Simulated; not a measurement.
Species: Gd III. Configuration: [Xe] 4f7 5d1. Method: Dirac Kohn-Sham, PBEsol, spin-unpolarised, spherical densities, finite nucleus; open shells fill j = l - 1/2 first; Fermi nuclear charge, rms radius 5.1569 fm; computed with a radial shooting solver on a logarithmic mesh with Libxc functionals.

Unscreened Slater integrals over Kohn-Sham orbitals (hartree). Large and small components are both included. Empty in this configuration: 5d5/2.

F0(5d3/2,5d3/2): 0.38848
F2(5d3/2,5d3/2): 0.20072
F0(5d3/2,4f7/2): 0.49756
F2(5d3/2,4f7/2): 0.12591
G3(5d3/2,4f7/2): 0.050464
G5(5d3/2,4f7/2): 0.037895
F0(5d3/2,4f5/2): 0.49834
F2(5d3/2,4f5/2): 0.12441
G1(5d3/2,4f5/2): 0.062876
G3(5d3/2,4f5/2): 0.049117
F0(5d3/2,5p3/2): 0.45234
F2(5d3/2,5p3/2): 0.21680
G1(5d3/2,5p3/2): 0.25564
G3(5d3/2,5p3/2): 0.15696
F0(5d3/2,5d5/2): 0.38450
F2(5d3/2,5d5/2): 0.19863
G2(5d3/2,5d5/2): 0.19854
G4(5d3/2,5d5/2): 0.13029
F0(4f7/2,4f7/2): 1.0758
F2(4f7/2,4f7/2): 0.50268
F4(4f7/2,4f7/2): 0.31369
F6(4f7/2,4f7/2): 0.22520
F0(4f7/2,4f5/2): 1.0830
F2(4f7/2,4f5/2): 0.50634
F4(4f7/2,4f5/2): 0.31604
G2(4f7/2,4f5/2): 0.50524
G4(4f7/2,4f5/2): 0.31539
G6(4f7/2,4f5/2): 0.22645
F0(4f7/2,5p3/2): 0.68199
F2(4f7/2,5p3/2): 0.23551
G2(4f7/2,5p3/2): 0.12528
G4(4f7/2,5p3/2): 0.096008
F0(4f7/2,5d5/2): 0.48848
F2(4f7/2,5d5/2): 0.12106
F4(4f7/2,5d5/2): 0.059374
G1(4f7/2,5d5/2): 0.061130
G3(4f7/2,5d5/2): 0.047729
G5(4f7/2,5d5/2): 0.035912
F0(4f5/2,4f5/2): 1.0902
F2(4f5/2,4f5/2): 0.51011
F4(4f5/2,4f5/2): 0.31847
F0(4f5/2,5p3/2): 0.68384
F2(4f5/2,5p3/2): 0.23390
G2(4f5/2,5p3/2): 0.12259
G4(4f5/2,5p3/2): 0.094266
F0(4f5/2,5d5/2): 0.48922
F2(4f5/2,5d5/2): 0.11959
F4(4f5/2,5d5/2): 0.058305
G1(4f5/2,5d5/2): 0.058945
G3(4f5/2,5d5/2): 0.046383
G5(4f5/2,5d5/2): 0.034979
F0(5p3/2,5p3/2): 0.56949
F2(5p3/2,5p3/2): 0.30660
F0(5p3/2,5d5/2): 0.44573
F2(5p3/2,5d5/2): 0.21115
G1(5p3/2,5d5/2): 0.24557
G3(5p3/2,5d5/2): 0.15084
F0(5d5/2,5d5/2): 0.38065
F2(5d5/2,5d5/2): 0.19672
F4(5d5/2,5d5/2): 0.12909

Timing: the run behind this took 0.26 s of wall time on one thread of Intel Xeon Platinum 8259CL. The host was shared with other jobs.
